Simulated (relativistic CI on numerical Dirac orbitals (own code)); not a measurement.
## Ds³³⁺: q coefficients and field-shift factors

These numbers are calculated, not measured: Dirac-Coulomb-Breit CI, orbitals from a KLI potential per configuration, derivatives by finite differences, unscaled Slater integrals, QED left out (own radial code, finite nucleus).

CI space (outside the closed core [Kr] 4d10 4f14): 5s²5p⁶5d⁹, 5s²5p⁶5d⁸5f, 5s²5p⁵5d¹⁰, 5s²5p⁶5d⁸6s, 5s²5p⁵5d⁹5f, 5s5p⁶5d¹⁰, 5s²5p⁶5d⁷5f6s, 5s²5p⁶5d⁷6s². Levels of other configurations are missing.

With x = (α/α₀)² − 1 an excitation energy changes as ω = ω₀ + qx; K = 2q/ω₀ is the relative enhancement. Terms are leading LS components, so labels can repeat. The field-shift factor is F = δν/δ⟨r²⟩ for the transition from the lowest level.

Lowest level 5s²5p⁶5d⁹ ²D5/2.

| Level | ω₀ (cm⁻¹) | q (cm⁻¹) | K | F (GHz/fm²) |
| --- | --- | --- | --- | --- |
| 5s²5p⁶5d⁹ ²D3/2 | 268390 | 273200 | 2.04 | 87.9 |
| 5s²5p⁶5d⁸5f ⁴P°3/2 | 1529460 | 86450 | 0.113 | 260 |
| 5s²5p⁶5d⁸5f ⁴D°5/2 | 1532846 | -10360 | -0.0135 | 242 |
| 5s²5p⁶5d⁸5f ⁴F°7/2 | 1544765 | -5186 | -0.00671 | 245 |
| 5s²5p⁶5d⁸5f ²I°13/2 | 1562537 | -11640 | -0.0149 | 243 |
| 5s²5p⁶5d⁸5f ⁴G°9/2 | 1565960 | -7250 | -0.00926 | 248 |
| 5s²5p⁶5d⁸5f ²F°5/2 | 1566541 | -4909 | -0.00627 | 249 |
| 5s²5p⁵5d¹⁰ ²P°3/2 | 1572597 | 176600 | 0.225 | 286 |
| 5s²5p⁶5d⁸5f ⁴H°11/2 | 1575381 | -8289 | -0.0105 | 247 |
| 5s²5p⁶5d⁸5f ²G°7/2 | 1588374 | -6135 | -0.00772 | 250 |
| 5s²5p⁶5d⁸5f ²D°3/2 | 1590516 | -8216 | -0.0103 | 256 |
| 5s²5p⁶5d⁸5f ²H°9/2 | 1604236 | -9072 | -0.0113 | 254 |
| 5s²5p⁶5d⁸5f ⁴D°1/2 | 1608474 | -7985 | -0.00993 | 257 |

At this charge energies of transitions that change n are usually good to better than 1 %, and those within a shell (Δn = 0) to a few per cent.
